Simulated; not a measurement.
I3+, configuration [Kr] 4d10 5s2 5p2. Calculated with a radial shooting solver on a logarithmic mesh with Libxc functionals: scalar-relativistic Kohn-Sham, r2SCAN, spin-polarised, spherical densities, finite nucleus; open shells are filled with parallel spins first (spin-orbit coupling, left out, can overturn this in heavy ions); meta-GGA in the generalised Kohn-Sham scheme; Fermi nuclear charge, rms radius 4.75 fm.

Normalised radial functions P(r) = r R(r), r in bohr:

```
   r/bohr * 5s up, o 5s down, + 5p down (the largest magnitude, 0.832, reaches the edge; | marks zero, & curves that meet)
 0.002207                             + &
 0.003345                             + &
 0.005112                             +  &
 0.007812                             |+  &
  0.01194                             |+  &
  0.01809                             | + &
  0.02765                             | &+
  0.04225                           & |    +
  0.06456                       &     |     +
  0.09787                        &    |  +
   0.1495                         +   |  &
   0.2285                    +        |         &
   0.3492                            +|&
   0.5293               &             |           +
   0.8088                        &    |       +
    1.236               +             |                    &
    1.889   +                         |                          &
    2.863             +               |           &
    4.375                          +  | &
    6.685                             &
```

5s up: eigenvalue -48.074 eV, 4 radial nodes at r = 0.0338, 0.134, 0.358, 0.880 bohr, <r> = 1.85 bohr, 90 % of the charge inside 2.64 bohr. 5s down: eigenvalue -45.326 eV, 4 radial nodes at r = 0.0338, 0.134, 0.358, 0.878 bohr, <r> = 1.83 bohr, 90 % of the charge inside 2.62 bohr. 5p down (empty): eigenvalue -32.504 eV, 3 radial nodes at r = 0.119, 0.361, 0.951 bohr, <r> = 2.08 bohr, 90 % of the charge inside 2.98 bohr.

The run behind this needed 0.19 s of wall time on one thread (processor not recorded).
